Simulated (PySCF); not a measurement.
Identify the compound

Molecular formula: C$_{7}$H$_{8}$FNO. Simulated spectra:

1H NMR (300 MHz, computed): δ 8.16 (d, 1H), 7.92 (m, 1H), 6.20 (br, 1H), 5.80 (m, 1H), 5.72 (m, 1H), 5.43 (m, 1H), 5.32 (m, 1H), 4.97 (m, 1H).

13C{1H} NMR (computed): δ 172.4 (C), 158.3 (CH), 145.3 (C), 133.0 (CH), 121.7 (CH2), 115.9 (CH), 101.2 (CH2).

[PySCF 2.14: shieldings: GIAO PBE0/pcSseg-1; GFN2-xTB structure; non-relativistic Hamiltonian; no solvent; one computed conformer]

References, each an isolated molecule treated in the same way: TMS for 1H (σ = 31.72 ppm), 13C (σ = 186.93 ppm).

Task: What is the structure?

Result: 
- Rings plus π bonds: 4 (no ring in the answer).
- 7 carbon signals for 7 carbons: no two carbons are equivalent.
- Carbon types of the structure: 2 × C, 3 × CH, 2 × CH2, leaving 1 H on heteroatoms.
- δC 172.4, 145.3: fully substituted alkene carbon.
- δC 158.3: amide carbonyl carbon; lone-pair donation from the attached heteroatom keeps it upfield of a ketone carbonyl.
- δC 133.0: alkene carbon bearing nitrogen; the olefinic region.
- δC 121.7, 101.2: terminal =CH2 carbon; as expected for a trigonal carbon in a double bond.
- δC 115.9: β carbon of an enol-ether or enamine type C=C.
- δH 6.20: hydrogen on an amide-type nitrogen; exchangeable; this is the value without hydrogen bonding to other molecules.
- δH 5.80: hydrogen on a β carbon of an enol-ether or enamine type C=C; olefinic region.

These data were computed for SMILES FC(=C)C(=C)/C=C/NC=O.

The data come from this structure; uniqueness wasn't tested.

The OH or NH signal is concentration- and solvent-dependent in practice; the value given is the gas-phase one. Amide-type NH protons are broadened by 14N but still split neighbouring CH signals. Splittings by 19F in the carbon and heteronuclear signals aren't shown, as no couplings were computed. Shifts are as computed. Against solution values, carbons near 30 ppm lie about +3 ppm off and those near 130 ppm about +5 ppm. Of 1211 compounds with measured shifts, 218 miss one by over three times the rms of a fit or turn the order of signals round; such compounds aren't used in these exercises. The C=O carbon of an acid or of an amide with N–H lies up to 10 ppm further downfield in solution, through hydrogen bonding that the calculation lacks. Multiplicities follow the n + 1 count of equivalent neighbours, as no J values were calculated; m marks all less simple cases, F and P coupling included.

The PBE0/pcSseg-1 NMR shielding run behind this (18 atoms in its input) took 42 s of wall time on one thread (processor not recorded).
